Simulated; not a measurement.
A set of 12 reactions (substitution), with CCSD(T)/CBS values in kJ/mol:

```csv
reaction,ΔE
`BC[N](B)[AlH2]` + HI → `BCI` + `B[NH][AlH2]`,-71.6
`FC1NCO1` + H₂S → `SC1NCO1` + H–F,9.0
`N#CCCO` + CH₃OH → `COCCC#N` + H₂O,-15.4
`Cc1cscn1` + `O/C=C\Cl` → `CO/C=C/Cl` + `c1cscn1`,83.4
`CC#CCC` + `NC=[Se]` → `CNC=[Se]` + `C#CCC`,31.0
`Cc1ccc[se]1` + `OCCCF` → `COCCCF` + `c1cc[se]c1`,49.2
`COC(=O)CCO` + `NC=C=O` → `O=C=CNCO` + `COC(C)=O`,29.8
`[CH3][Al]([SH])[SH]` + `O[SiH2][SeH]` → `CO[SiH2][SeH]` + `[SH][AlH][SH]`,107.3
`C#CCCS` + NH₃ → `C#CCCN` + H₂S,27.3
`FC[C@@H]1O[C@H]1F` + `CC=N` → `C/C=N/CF` + `FC1CO1`,12.3
`CCS[SiH3]` + `O=CO` → `CCOC=O` + `[SiH3]S`,21.4
`CCCCC(C)CC` + `[OH][Al]([Cl])[Cl]` → `CC[O][Al]([Cl])[Cl]` + `CCCCCC`,52.6
```

Computed with an electronic-structure code on PBE0-D4/def2-TZVP structures; ΔE is electronic, products minus reactants. CBS: MP2 limit from def2 TZ/QZ plus the TZ coupled-cluster correction, frozen cores. This one scheme is used for every species. Double bonds are as drawn, so ΔE can hold a change between cis and trans. DFT in def2-TZVPP. Elements past krypton have def2 core potentials. For I, Se outer-core shells are correlated without core-valence functions, which leaves a few kJ/mol of doubt a bond. Scalar relativity is left out up to krypton. One conformer a species, not always the lowest. Close contacts that the SMILES don't draw, and that count in the energies: I···B 2.50 Å in `BCI`.

**Question.** Give the mean, mean absolute and largest difference (level minus CCSD(T)/CBS, kJ/mol) for: r2SCAN-D4, B2PLYP, PBE, r2SCAN, PBE0, HF/def2-TZVPP, MP2/def2-TZVPP, CCSD/def2-TZVPP, CCSD(T)/def2-TZVPP, HF/def2-QZVPP, MP2/def2-QZVPP, HF/CBS(def2), MP2/CBS(def2), CCSD/CBS(def2). (Best estimate.)

**Answer.** Computed: 
```
             level  mean  mean absolute  largest
         r2SCAN-D4   0.7            4.3     12.8
            B2PLYP  -1.2            5.8     12.2
               PBE  -0.3            5.4    -11.9
            r2SCAN   0.5            4.7     14.1
              PBE0   0.8            5.1     12.4
     HF/def2-TZVPP  -2.7           15.2     34.5
    MP2/def2-TZVPP   1.0            3.0      4.8
   CCSD/def2-TZVPP  -0.4            4.7     11.9
CCSD(T)/def2-TZVPP  -0.6            2.9      7.5
     HF/def2-QZVPP  -3.0           15.2     34.1
    MP2/def2-QZVPP   1.2            4.6     -7.9
      HF/CBS(def2)  -3.0           15.2     34.1
     MP2/CBS(def2)   1.5            5.7    -11.0
    CCSD/CBS(def2)   0.2            1.9      4.4
```

The largest T1 diagnostic in the set is 0.017, for `NC=[Se]` (customary mark 0.02).

CCSD(T)/CBS is a level of theory with its own doubt, and the functionals carry their triple-zeta basis error, so these figures describe this set and don't rank the functionals.

Wall times of runs on species here (2 to 26 atoms): PBE0-D4/def2-TZVPP single point (47 runs), 0.15 to 7.5 s each on 2 to 8 threads, plus one NVIDIA H100 GPU for 4 of the runs; CCSD(T)/def2-QZVPP single point (10 runs), 0.75 s to 8 min each on 2 threads, plus one NVIDIA H100 GPU for 3 of the runs; PBE0-D4/def2-TZVP relaxation (47 runs), 0.6 to 68 s each on 2 to 8 threads, plus one NVIDIA H100 GPU for 5 of the runs; PBE0-D4/def2-TZVP vibrational analysis (34 runs), 0.8 s to 6.6 min each on 2 to 8 threads, plus one NVIDIA H100 GPU for one of the runs. They ran on various AMD EPYC, Arm Neoverse and Intel Xeon processors (where recorded). Some hosts and some GPUs were shared, and the program was a development build.
